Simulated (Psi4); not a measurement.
C3H7O, charge -1, singlet, geometry from GFN2-xTB (a gas-phase anion, which may not be bound at this level).

Input for Psi4:
```
memory 2 GB

molecule {
-1 1
  O     0.27524919   -0.58420743   -0.62303532
  C     0.09401883    0.90333784   -0.29403238
  C     1.02460482   -1.20359562    0.34229042
  C    -1.27934567    1.02284955    0.39588235
  H    -0.06509560    1.31189351   -1.33559503
  H     1.24877528   -2.23160334    0.01033964
  H     1.98223373   -0.68204747    0.53292018
  H     0.50182452   -1.27623020    1.31766778
  H    -2.14125770    0.55895431   -0.13156786
  H    -1.24810032    0.57100939    1.39663175
  H    -1.51604143    2.08613261    0.52904382
}

set basis cc-pvdz

energy('b3lyp')
print_variables()
```

Problem. Predict the total energy from Psi4 1.11 with B3LYP/cc-pVDZ.

Solution. -193.659208 Ha

Problem. What is the computed number of basis functions (B3LYP/cc-pVDZ)?

Solution. 91

Problem. What is the computed nuclear repulsion energy (B3LYP/cc-pVDZ)?

Solution. 123.8441 Eh

A gas-phase anion may not be bound at this level; its values then depend on the basis.

Problem. Roughly what does it cost on one core?

Solution. about 11 core-seconds (a rough figure).
